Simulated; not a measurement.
## Nudged elastic band run: BrClFH$_{3}$O$_{2}$Ti

The input (input.yaml):

```yaml
crystal:
  periodic: [false, false, false]
  atoms:
    - { symbol: Ti, position_ang: [-0.075489, -0.318904, 0.072485] }
    - { symbol: Cl, position_ang: [0.073716, -0.047205, 2.302694] }
    - { symbol: O, position_ang: [1.546976, -0.345789, -0.64617] }
    - { symbol: H, position_ang: [2.114287, -1.082036, -0.939403] }
    - { symbol: F, position_ang: [-1.004126, 0.993348, -0.620126] }
    - { symbol: O, position_ang: [-0.884682, -1.862491, -0.245018] }
    - { symbol: H, position_ang: [-1.784236, -2.12961, -0.507126] }
    - { symbol: Br, position_ang: [1.913054, 3.246303, 1.78146] }
    - { symbol: H, position_ang: [1.248602, 2.011084, 2.146204] }
basis:
  gaussian: { orbitals: def2-SVP }
hamiltonian:
  xc: pbe
neb:
  order_check: false
  images: 9
  f_tol: 0.03
  max_iterations: 60
  final_atoms:
    - { symbol: Ti, position_ang: [-0.04255086, 0.52261822, -0.58285738] }
    - { symbol: Cl, position_ang: [1.19578683, -0.94130718, 2.46715802] }
    - { symbol: O, position_ang: [1.52003148, -0.29597227, -0.78645334] }
    - { symbol: H, position_ang: [1.93015149, -0.82837818, -0.07237232] }
    - { symbol: F, position_ang: [-0.66107557, 1.08426623, -2.11975148] }
    - { symbol: O, position_ang: [-1.18480329, -0.59286253, 0.19368196] }
    - { symbol: H, position_ang: [-0.93484897, -1.13343037, 0.97342294] }
    - { symbol: Br, position_ang: [0.34576357, 2.29973512, 1.03194375] }
    - { symbol: H, position_ang: [0.97964733, 0.35003095, 2.24022786] }
  initial_path:
    images:
      - { positions_ang: [[-0.075489, -0.318904, 0.072485], [0.073716, -0.047205, 2.302694], [1.546976, -0.345789, -0.64617], [2.114287, -1.082036, -0.939403], [-1.004126, 0.993348, -0.620126], [-0.884682, -1.862491, -0.245018], [-1.784236, -2.12961, -0.507126], [1.913054, 3.246303, 1.78146], [1.248602, 2.011084, 2.146204]] }
      - { positions_ang: [[-0.0609868, -0.25611641, 0.05869898], [0.06272117, -0.03121085, 2.38679649], [1.59807247, -0.27958959, -0.64697787], [2.11491357, -1.05934574, -0.90274379], [-0.97711949, 1.09071672, -0.62002298], [-0.89034733, -1.80597426, -0.31737618], [-1.69973294, -2.11060952, -0.3705844], [1.83040145, 3.04916123, 1.59695534], [1.17017989, 1.86766843, 2.1602544]] }
      - { positions_ang: [[-0.0464846, -0.19332883, 0.04491297], [0.05172634, -0.01521669, 2.47089899], [1.64916895, -0.21339018, -0.64778575], [2.11554014, -1.03665549, -0.86608458], [-0.95011298, 1.18808544, -0.61991995], [-0.89601267, -1.74945753, -0.38973435], [-1.61522987, -2.09160904, -0.23404279], [1.7477489, 2.85201947, 1.41245067], [1.09175779, 1.72425285, 2.1743048]] }
      - { positions_ang: [[-0.03198239, -0.13054124, 0.03112695], [0.04073151, 0.00077746, 2.55500148], [1.70026542, -0.14719077, -0.64859362], [2.1161667, -1.01396523, -0.82942538], [-0.92310646, 1.28545415, -0.61981693], [-0.901678, -1.69294079, -0.46209253], [-1.53072681, -2.07260856, -0.09750119], [1.66509635, 2.6548777, 1.22794601], [1.01333568, 1.58083728, 2.1883552]] }
      - { positions_ang: [[-0.01748019, -0.06775365, 0.01734093], [0.02973668, 0.01677161, 2.63910397], [1.75136189, -0.08099137, -0.64940149], [2.11679327, -0.99127497, -0.79276617], [-0.89609995, 1.38282287, -0.6197139], [-0.90734333, -1.63642405, -0.53445071], [-1.44622375, -2.05360808, 0.03904041], [1.58244381, 2.45773594, 1.04344135], [0.93491357, 1.4374217, 2.2024056]] }
      - { positions_ang: [[-0.00297799, -0.00496607, 0.00355492], [0.01874185, 0.03276576, 2.72320647], [1.80245837, -0.01479196, -0.65020936], [2.11741984, -0.96858472, -0.75610696], [-0.86909344, 1.48019159, -0.61961088], [-0.91300867, -1.57990732, -0.60680888], [-1.36172068, -2.03460759, 0.17558202], [1.49979126, 2.26059417, 0.85893669], [0.85649147, 1.29400613, 2.216456]] }
      - { positions_ang: [[-0.01089256, 0.10055079, -0.11372754], [0.25415085, -0.16204883, 2.67199678], [1.74597299, -0.07102802, -0.67745816], [2.07996617, -0.94054341, -0.61936003], [-0.82748987, 1.40100652, -0.919639], [-0.96736759, -1.38249836, -0.44671071], [-1.27634634, -1.85437215, 0.3351502], [1.26898572, 2.26842236, 0.8935381], [0.88112264, 1.10521109, 2.22121037]] }
      - { positions_ang: [[-0.01880714, 0.20606765, -0.23101], [0.48955984, -0.35686342, 2.62078709], [1.68948761, -0.12726408, -0.70470696], [2.0425125, -0.9125021, -0.48261311], [-0.78588629, 1.32182145, -1.21966712], [-1.02172652, -1.1850894, -0.28661255], [-1.190972, -1.6741367, 0.49471839], [1.03818018, 2.27625055, 0.92813951], [0.90575381, 0.91641606, 2.22596474]] }
      - { positions_ang: [[-0.02672171, 0.3115845, -0.34829246], [0.72496884, -0.551678, 2.5695774], [1.63300223, -0.18350015, -0.73195575], [2.00505883, -0.88446079, -0.34586618], [-0.74428272, 1.24263638, -1.51969524], [-1.07608544, -0.98768044, -0.12651438], [-1.10559765, -1.49390126, 0.65428657], [0.80737464, 2.28407874, 0.96274093], [0.93038499, 0.72762102, 2.23071912]] }
      - { positions_ang: [[-0.03463629, 0.41710136, -0.46557492], [0.96037783, -0.74649259, 2.51836771], [1.57651686, -0.23973621, -0.75920455], [1.96760516, -0.85641949, -0.20911925], [-0.70267915, 1.16345131, -1.81972336], [-1.13044437, -0.79027149, 0.03358379], [-1.02022331, -1.31366581, 0.81385475], [0.57656911, 2.29190693, 0.99734234], [0.95501616, 0.53882599, 2.23547349]] }
      - { positions_ang: [[-0.04255086, 0.52261822, -0.58285738], [1.19578683, -0.94130718, 2.46715802], [1.52003148, -0.29597227, -0.78645334], [1.93015149, -0.82837818, -0.07237232], [-0.66107557, 1.08426623, -2.11975148], [-1.18480329, -0.59286253, 0.19368196], [-0.93484897, -1.13343037, 0.97342294], [0.34576357, 2.29973512, 1.03194375], [0.97964733, 0.35003095, 2.24022786]] }
```

Run as:

```bash
$ dft run input.yaml --threads 4 --pin off --max-ram 5120MiB --backend cpu --events-out ev --progress --plain --runs-dir out
```

Output, in part (warnings, iteration lines, the closing report on the highest movable image, with atoms numbered from 0):

```
NEB end point (image 0): max|allowed force component| = 2.962e-2 eV/Å (the criterion of neb.relax_end_points is 1.000e-2)
NEB end point (image 10): max|allowed force component| = 5.731e-3 eV/Å (the criterion of neb.relax_end_points is 1.000e-2)
NEB iter   1: max|band force component| = 1.375e1 eV/Å  barrier→ = 2.1091 eV  barrier← = 2.2653 eV  Δτ_max = 0.2000 Å  (469 SCF iters)
NEB iter   2: max|band force component| = 1.862e0 eV/Å  barrier→ = 1.3149 eV  barrier← = 1.4711 eV  Δτ_max = 0.2000 Å  (343 SCF iters)
NEB iter   3: max|band force component| = 1.258e0 eV/Å  barrier→ = 0.6937 eV  barrier← = 0.8499 eV  Δτ_max = 0.1988 Å  (332 SCF iters)
NEB iter   4: max|band force component| = 7.297e-1 eV/Å  barrier→ = 0.4513 eV  barrier← = 0.6075 eV  Δτ_max = 0.2000 Å  (317 SCF iters)
NEB iter   5: max|band force component| = 5.318e0 eV/Å  barrier→ = 0.6939 eV  barrier← = 0.8500 eV  Δτ_max = 0.0992 Å  (322 SCF iters)
NEB iter   6: max|band force component| = 4.764e-1 eV/Å  barrier→ = 0.3956 eV  barrier← = 0.5518 eV  CI = image 5  Δτ_max = 0.1641 Å  (301 SCF iters)
NEB iter   7: max|band force component| = 3.023e-1 eV/Å  barrier→ = 0.3718 eV  barrier← = 0.5280 eV  CI = image 5  Δτ_max = 0.1976 Å  (311 SCF iters)
NEB iter   8: max|band force component| = 5.808e-1 eV/Å  barrier→ = 0.3591 eV  barrier← = 0.5153 eV  CI = image 5  Δτ_max = 0.1006 Å  (322 SCF iters)
NEB iter   9: max|band force component| = 2.001e-1 eV/Å  barrier→ = 0.3537 eV  barrier← = 0.5099 eV  CI = image 5  Δτ_max = 0.1848 Å  (304 SCF iters)
NEB iter  10: max|band force component| = 6.208e-1 eV/Å  barrier→ = 0.3516 eV  barrier← = 0.5078 eV  CI = image 5  Δτ_max = 0.0925 Å  (300 SCF iters)
NEB iter  11: max|band force component| = 1.426e-1 eV/Å  barrier→ = 0.3504 eV  barrier← = 0.5066 eV  CI = image 5  Δτ_max = 0.1065 Å  (297 SCF iters)
NEB iter  12: max|band force component| = 1.743e-1 eV/Å  barrier→ = 0.3495 eV  barrier← = 0.5057 eV  CI = image 5  Δτ_max = 0.0546 Å  (292 SCF iters)
NEB iter  13: max|band force component| = 1.131e-1 eV/Å  barrier→ = 0.3488 eV  barrier← = 0.5050 eV  CI = image 5  Δτ_max = 0.0540 Å  (294 SCF iters)
NEB iter  14: max|band force component| = 1.360e-1 eV/Å  barrier→ = 0.3485 eV  barrier← = 0.5047 eV  CI = image 5  Δτ_max = 0.0272 Å  (295 SCF iters)
NEB iter  15: max|band force component| = 7.247e-2 eV/Å  barrier→ = 0.3484 eV  barrier← = 0.5046 eV  CI = image 5  Δτ_max = 0.0272 Å  (295 SCF iters)
NEB iter  16: max|band force component| = 1.516e-1 eV/Å  barrier→ = 0.3484 eV  barrier← = 0.5046 eV  CI = image 5  Δτ_max = 0.0136 Å  (292 SCF iters)
NEB iter  17: max|band force component| = 7.280e-2 eV/Å  barrier→ = 0.3484 eV  barrier← = 0.5046 eV  CI = image 5  Δτ_max = 0.0272 Å  (288 SCF iters)
NEB iter  18: max|band force component| = 5.893e-2 eV/Å  barrier→ = 0.3484 eV  barrier← = 0.5046 eV  CI = image 5  Δτ_max = 0.0272 Å  (284 SCF iters)
NEB iter  19: max|band force component| = 1.871e-1 eV/Å  barrier→ = 0.3484 eV  barrier← = 0.5046 eV  CI = image 5  Δτ_max = 0.0136 Å  (276 SCF iters)
NEB iter  20: max|band force component| = 6.270e-2 eV/Å  barrier→ = 0.3484 eV  barrier← = 0.5046 eV  CI = image 5  Δτ_max = 0.0255 Å  (285 SCF iters)
NEB iter  21: max|band force component| = 3.647e-2 eV/Å  barrier→ = 0.3484 eV  barrier← = 0.5046 eV  CI = image 5  Δτ_max = 0.0272 Å  (269 SCF iters)
NEB iter  22: max|band force component| = 1.054e-1 eV/Å  barrier→ = 0.3484 eV  barrier← = 0.5046 eV  CI = image 5  Δτ_max = 0.0136 Å  (257 SCF iters)
NEB iter  23: max|band force component| = 5.493e-2 eV/Å  barrier→ = 0.3484 eV  barrier← = 0.5046 eV  CI = image 5  Δτ_max = 0.0136 Å  (229 SCF iters)
NEB iter  24: max|band force component| = 2.768e-2 eV/Å  barrier→ = 0.3484 eV  barrier← = 0.5046 eV  CI = image 5  Δτ_max = 0.0000 Å  (524 SCF iters)
Total energy: -112502.02528268 eV, -4134.3731725267 hartree
Atom 0 at     0.163725     0.251092    -0.043267 Å, force     0.001397    -0.000688     0.001139 eV/Å
Atom 1 at     0.262495    -0.373797     2.425124 Å, force     0.000015    -0.001419    -0.000487 eV/Å
Atom 2 at     1.705339    -0.286727    -0.734010 Å, force    -0.001598    -0.000594    -0.000294 eV/Å
Atom 3 at     1.946059    -1.180382    -1.040121 Å, force     0.000878     0.000352     0.000371 eV/Å
Atom 4 at    -0.575850     1.346558    -1.195133 Å, force    -0.000258     0.000783    -0.000707 eV/Å
Atom 5 at    -0.938487    -1.139348    -0.158143 Å, force    -0.000583    -0.000491    -0.000865 eV/Å
Atom 6 at    -1.150531    -1.800166     0.527402 Å, force     0.000087     0.000511     0.000626 eV/Å
Atom 7 at     0.991045     2.487452     1.300476 Å, force    -0.000225    -0.000240     0.000392 eV/Å
Atom 8 at     0.744307     1.160017     2.262671 Å, force     0.000286     0.001785    -0.000173 eV/Å
Dipole moment:     0.056117    -0.645434     0.026630 e Å
```

The forces met the threshold. A vibrational analysis at the climbing image gives one clearly imaginary mode, 103i cm⁻¹: a first-order saddle point. The orbitals stay closed-shell, which can raise the energy where a bond breaks towards radicals; this wasn't checked here.

Final band (atoms are numbered from 1 in the order of the input):

```csv
image,path coordinate (Å),energy (kJ/mol),Ti1–Cl2 (Å),Br8–H9 (Å),Ti1–Br8 (Å)
0,0.00,0.0,2.25,1.45,4.43
1,0.59,2.4,2.25,1.45,4.17
2,1.17,4.9,2.25,1.45,3.94
3,1.76,13.4,2.29,1.46,3.47
4,2.34,25.8,2.37,1.49,3.05
5,2.93,33.6,2.55,1.66,2.74
6,3.56,25.7,2.87,1.96,2.56
7,4.19,7.2,3.31,2.16,2.47
8,4.82,-9.5,3.66,2.30,2.43
9,5.45,-13.8,3.71,2.38,2.43
10,6.08,-15.1,3.60,2.38,2.43
```

The run took 2.8 min on 4 threads of AMD EPYC 9R45 96-Core Processor (Zen 5) (shared host), peak memory 0.25 GiB.
